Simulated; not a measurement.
The numbers below are computed, except where a source is named.
Species: Pd II. Configuration: [Kr] 4d9.

Code: a radial shooting solver on a logarithmic mesh with Libxc functionals. Model: Dirac Kohn-Sham, LDA (Slater exchange, Perdew-Zunger correlation), spin-unpolarised, spherical densities, finite nucleus; open shells fill j = l - 1/2 first; Fermi nuclear charge, rms radius 4.5318 fm.

Energy parts (hartree):
total: -5041.74363
kinetic: 5264.48021
electron-nucleus: -12207.52023
Hartree: 2040.34892
exchange-correlation: -139.05253

Orbitals (lengths in bohr, moments of r in powers of bohr):
orbital  occ.  eigenvalue (hartree)     <r^2>      <r^4>
1s1/2       2             -886.8473  0.001374  4.900e-06
2s1/2       2             -129.8406   0.02255  0.0008766
2p1/2       2             -120.5443   0.01687  0.0005722
2p3/2       4             -114.6955   0.01820  0.0006555
3s1/2       2             -23.73480    0.1652    0.04195
3p1/2       2             -20.06074    0.1608    0.04180
3p3/2       4             -19.04108    0.1701    0.04665
3d3/2       4             -12.50831    0.1513    0.04319
3d5/2       6             -12.30478    0.1541    0.04473
4s1/2       2              -3.55371     1.013      1.554
4p1/2       2              -2.41408     1.190      2.258
4p3/2       4              -2.24789     1.267      2.568
4d3/2       4              -0.55714     2.578      13.91
4d5/2       5              -0.53937     2.662      14.89

The highest occupied level is 4d5/2 at -14.677 eV. Summed over all electrons, <r^2> = 36.11 bohr^2, which gives a Langevin (diamagnetic) susceptibility term of -28.6 x 10^-6 cm^3/mol. The electron density at the nucleus is 1.322e+05 e/bohr^3. For comparison, the ionisation energy in NIST's Atomic Spectra Database is 19.4 eV (semi-empirical). In exact Kohn-Sham theory the highest level is minus the ionisation energy, but local and semilocal functionals leave it too shallow, through self-interaction and a potential that decays too fast; potentials with the right tail come closer. The density falls to 0.001 e/bohr^3 at r = 3.67 bohr.

Beside tabulated values, note that spin-unpolarised runs miss the spin-polarisation part of the exchange energy of open shells.

Time and hardware: the run behind this took 0.13 s of wall time on one thread (processor not recorded).
